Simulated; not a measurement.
A set of 12 reactions (group exchange), with CCSD(T)/CBS values in kJ/mol:

```
                                                                                   reaction      ΔE
                  `CO[SiH](O)O[SiH2]O` + `C[SiH](O)F` → `O[SiH2]C[SiH](O)F` + `CO[SiH](O)O`   108.9
                                `[SiH3][SiH2]Br` + `F[SiH3]` → `F[SiH2][SiH3]` + `[SiH3]Br`     9.9
                                              `CBC(Cl)Br` + `COC=O` → `CBOC=O` + `CC(Cl)Br`  -143.9
                                `C[SiH2][GaH][Cl]` + `CBCl` → `CB(C)Cl` + `[SiH3][GaH][Cl]`   -14.2
                                          `CN[SiH2]F` + `C=CCC=O` → `CN[SiH2]C=O` + `C=CCF`   248.0
                                                `O[SiH](Cl)Br` + BH₃ → `B[SiH](Cl)Br` + H₂O   121.7
                                      `B[Te][SiH2]N` + `CC(C)N` → `CC(N)[SiH2]N` + `B[Te]C`    71.8
                                   `C=[CH][In]([F])[F]` + CH₄ → `[CH3][In]([F])[F]` + `C=C`     1.6
                                                  `C=CCS` + `C[SiH3]` → `C=CCC[SiH3]` + H₂S    -2.4
                                          `NC1=N[SiH]1[SiH3]` + CH₄ → `C[SiH]1N=C1N` + SiH₄     4.8
                `O[SiH2]N[Si](O)(F)F` + `C[SiH](O)O` → `O[SiH2]C[SiH](O)O` + `N[Si](O)(F)F`    56.4
`[OH][Al]([OH])[SeH]` + `C[O][GeH]([F])[Cl]` → `C[O][Ge]([F])([Cl])[SeH]` + `[OH][AlH][OH]`    50.3
```

Gas-phase electronic energies from the program, PBE0-D4/def2-TZVP geometries. CBS: MP2 limit from def2 TZ/QZ plus the TZ coupled-cluster correction, frozen cores. This one scheme is used for every species. Functionals use def2-TZVPP. B3LYP here is the variant with VWN-RPA as its local correlation; programs differ in this. def2 core potentials past Kr. For Br, Ga, Ge, In, Se, Te outer-core shells are correlated without core-valence functions, which leaves a few kJ/mol of doubt a bond. Scalar relativity is left out up to krypton. One conformer a species, not always the lowest. Close contacts that the SMILES don't draw, and that count in the energies: Br···B 2.46 Å in `CBC(Cl)Br`; Br···B 2.50 Å in `B[SiH](Cl)Br`.

(1) Give the mean, mean absolute and largest difference (level minus CCSD(T)/CBS, kJ/mol) for: PBE-D4, r2SCAN-D4, B3LYP-D4, ωB97X-V, B2PLYP, PBE0, B3LYP, HF/def2-TZVPP, MP2/def2-TZVPP, SCS-MP2/def2-TZVPP, CCSD(T)/def2-TZVPP, MP2/def2-QZVPP, SCS-MP2/def2-QZVPP, CCSD/CBS(def2). (An estimate is asked.)

The largest T1 diagnostic in the set is 0.016, for `NC1=N[SiH]1[SiH3]` (customary mark 0.02).

CCSD(T)/CBS is a level of theory with its own doubt, and the functionals carry their triple-zeta basis error, so these figures describe this set and don't rank the functionals.

## Answers

(1) The program gave:
```
             level  mean  mean absolute  largest
            PBE-D4  -3.9           10.3    -32.8
         r2SCAN-D4   0.3            4.0      9.4
          B3LYP-D4  -0.3            3.4    -12.0
           ωB97X-V  -1.1            2.6    -10.7
            B2PLYP   1.1            2.5      8.3
              PBE0  -1.6            6.2    -16.8
             B3LYP   0.3            3.5    -10.5
     HF/def2-TZVPP   6.4           12.3     52.6
    MP2/def2-TZVPP   1.5            2.8     10.4
SCS-MP2/def2-TZVPP   1.8            3.6     15.1
CCSD(T)/def2-TZVPP  -0.3            1.2     -2.9
    MP2/def2-QZVPP   1.8            3.0     12.9
SCS-MP2/def2-QZVPP   2.2            4.0     15.0
    CCSD/CBS(def2)   0.6            2.2      7.5
```

Wall-clock times of runs on species here (3 to 15 atoms): PBE-D4/def2-TZVPP single point (47 runs), 0.2 to 5 s each on 2 to 4 threads, plus one NVIDIA H100 GPU for 5 of the runs; r2SCAN-D4/def2-TZVPP single point (47 runs), 0.45 to 8 s each on 2 to 4 threads, plus one NVIDIA H100 GPU for 5 of the runs; wB97X-V/def2-TZVPP single point (47 runs), 0.45 to 16 s each on 2 to 4 threads, plus one NVIDIA H100 GPU for 5 of the runs; CCSD(T)/def2-QZVPP single point (11 runs), 1.4 to 89 s each on 2 to 4 threads, plus one NVIDIA H100 GPU for 3 of the runs; PBE0-D4/def2-TZVP relaxation (46 runs), 0.6 s to 2.1 min each on 2 to 4 threads, plus one NVIDIA H100 GPU for 5 of the runs; PBE0-D4/def2-TZVP vibrational analysis (36 runs), 0.8 s to 4.2 min each on 2 to 4 threads. They ran on various AMD EPYC, Arm Neoverse and Intel Xeon processors (where recorded). Some hosts and some GPUs were shared, and the program was a development build.
